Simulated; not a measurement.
## Four-centre ligand exchange

Start structure (GaNH4Cl2, singlet), relaxed at PBE0-D4/def2-TZVP:

```xyz
8
angstrom
Ga -0.6680 -0.8304 -0.0342
H -2.1685 -0.4511 0.1212
Cl 0.0546 -1.4726 -1.9887
Cl 0.3337 -1.8457 1.6151
H -0.0900 1.7889 0.1923
N 0.4523 0.9419 0.0625
H 0.9796 1.0193 -0.8022
H 1.1064 0.8498 0.8341
```

The step: GaHCl₂ ([Cl][GaH][Cl]) + NH₃ → GaNH₂Cl₂ ([NH2][Ga]([Cl])[Cl]) + H₂; bonds formed: H2–H5; dative contacts that become bonds: Ga1–N6; bonds broken: Ga1–H2, H5–N6. Computed with an electronic-structure code (basis: def2-TZVPP and def2-QZVPP); correlated methods freeze the cores. Filled d shells of the heavier atoms are correlated. The def2 sets are not built for correlating such inner shells, so the correlated values are less sure here. Extrapolation: Hartree–Fock as exp(−7.88 √X), correlation as X^−2.97. Energies below are by CCSD(T) at an estimated basis limit (MP2 extrapolated from triple and quadruple zeta, plus CCSD(T) − MP2 in triple zeta).

(1) What are the electronic barrier and the energy of the step, from the start structure to the end structure? (To be estimated.)

T1 diagnostic: at most 0.012.

Results:

(1) The calculation gives: Barrier 204.6 kJ/mol; step energy 98.9 kJ/mol (uphill); reverse barrier, their difference, 105.6 kJ/mol. Barrier and step energy count from the start structure, the reverse barrier from the end structure.

The saddle point: One imaginary mode of 1316i cm⁻¹.
```tsv
pair	start (Å)	saddle (Å)	end (Å)
Ga1–N6	2.10	1.94	1.80
H2–H5	3.06	0.99	0.75
Ga1–H2	1.56	1.85	2.94
H5–N6	1.01	1.43	3.14
```

Zero-point energy (harmonic, PBE0-D4): ZPE is 127.0 kJ/mol at the start and 111.0 kJ/mol at the saddle, so the barrier goes from 204.6 to 188.5 kJ/mol.

The step is the kind of exchange with an N–H group that builds nitride films in atomic layer and chemical vapour deposition.

Labels in which every atom is bracketed show which atoms are joined, not bond orders.

For scale, one of the runs: CCSD(T)/def2-TZVPP, 219 basis functions, launched by `dft run in.yaml --threads 4 --pin off --events-out ev --progress --plain --max-ram 9574MiB`. The run took 3.6 min on 4 CPU threads of an AMD EPYC (shared host), with 3.2 GiB of host memory at its peak.
